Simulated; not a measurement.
A set of 12 reactions (hydrogenolysis), with CCSD(T)/CBS values in kJ/mol:

| reaction | ΔE |
| --- | --- |
| `C[SiH2][AlH][CH2]O` + H₂ → `[CH3][AlH][SiH2]C` + H₂O | -137.9 |
| `CCOBCl` + H₂ → `COBCl` + CH₄ | -53.6 |
| `C#[C][Al]([NH2])[F]` + H₂ → `C#[C][AlH][F]` + NH₃ | 77.3 |
| `C/C(Br)=C\F` + H₂ → `F/C=C/Br` + CH₄ | -46.2 |
| `CO[SiH]([SiH3])S` + H₂ → `[SiH3][SiH2]S` + CH₃OH | 83.5 |
| `C#C[SiH2]N` + H₂ → `C#C[SiH3]` + NH₃ | 30.4 |
| `CO[CH2][AlH][OH]` + H₂ → `CO[CH2][AlH2]` + H₂O | 119.0 |
| `FB(S)O[SiH3]` + H₂ → `FBO[SiH3]` + H₂S | 38.5 |
| `CCSc1ccccc1` + H₂ → `CSc1ccccc1` + CH₄ | -64.8 |
| `BC(F)OC=O` + H₂ → `O=COCF` + BH₃ | -29.8 |
| `B[CH2][SnH2][Cl]` + H₂ → `B[CH2][SnH3]` + HCl | 77.8 |
| `[OH][Al]1[CH2][NH]1` + H₂ → `[CH2]1[NH][AlH]1` + H₂O | 101.8 |

Computed with an electronic-structure code on PBE0-D4/def2-TZVP structures; ΔE is electronic, products minus reactants. CCSD(T)/CBS adds triple-zeta CCSD(T) − MP2 to the extrapolated MP2 energy (def2 sets, frozen cores). This one scheme is used for every species. Double bonds are as drawn, so ΔE can hold a change between cis and trans. DFT in def2-TZVPP. B3LYP here is the variant with VWN-RPA as its local correlation; programs differ in this. Elements past krypton have def2 core potentials. For Br, Sn outer-core shells are correlated without core-valence functions, which leaves a few kJ/mol of doubt a bond. Scalar relativity is left out up to krypton. Each species was taken in one conformer, which may not be the lowest.

**Question.** Give the mean, mean absolute and largest difference (level minus CCSD(T)/CBS, kJ/mol) for: r2SCAN-D4, PBE0-D4, B3LYP-D4, ωB97X-V, B2PLYP, r2SCAN, HF/def2-TZVPP, MP2/def2-TZVPP, SCS-MP2/def2-TZVPP, CCSD/def2-TZVPP, MP2/def2-QZVPP, SCS-MP2/def2-QZVPP, MP2/CBS(def2), CCSD/CBS(def2). (Estimate.)

**Answer.** The calculation gave: 
| level | mean | mean absolute | largest |
| --- | --- | --- | --- |
| r2SCAN-D4 | 3.7 | 4.5 | 10.0 |
| PBE0-D4 | -2.3 | 4.4 | -7.4 |
| B3LYP-D4 | 0.6 | 2.9 | 9.9 |
| ωB97X-V | -0.9 | 2.5 | 9.4 |
| B2PLYP | -2.9 | 4.2 | -9.1 |
| r2SCAN | 2.3 | 4.1 | 8.9 |
| HF/def2-TZVPP | -16.1 | 16.1 | -26.4 |
| MP2/def2-TZVPP | 3.6 | 4.4 | 8.7 |
| SCS-MP2/def2-TZVPP | -0.4 | 2.6 | -7.3 |
| CCSD/def2-TZVPP | -5.5 | 5.5 | -13.2 |
| MP2/def2-QZVPP | 4.7 | 5.1 | 8.4 |
| SCS-MP2/def2-QZVPP | 0.6 | 2.2 | -5.5 |
| MP2/CBS(def2) | 5.4 | 6.0 | 9.4 |
| CCSD/CBS(def2) | -3.6 | 3.6 | -5.7 |

The largest T1 diagnostic in the set is 0.015, for `BC(F)OC=O` (customary mark 0.02).

CCSD(T)/CBS is a level of theory with its own doubt, and the functionals carry their triple-zeta basis error, so these figures describe this set and don't rank the functionals.

Wall times of runs on species here (2 to 19 atoms): PBE0-D4/def2-TZVPP single point (32 runs), 0.05 to 14 s each on 2 to 4 threads, plus one NVIDIA H100 GPU for 2 of the runs; CCSD(T)/def2-QZVPP single point (9 runs), 0.15 to 87 s each on 2 threads, plus one NVIDIA H100 GPU for one of the runs; MP2/def2-QZVPP single point (23 runs), 4.9 to 96 s each on 2 to 4 threads, plus one NVIDIA H100 GPU for 2 of the runs; PBE0-D4/def2-TZVP vibrational analysis (26 runs), 0.15 s to 10 min each on 2 to 4 threads. They ran on various AMD EPYC, Arm Neoverse and Intel Xeon processors (where recorded). Some hosts and some GPUs were shared, and the program was a development build.
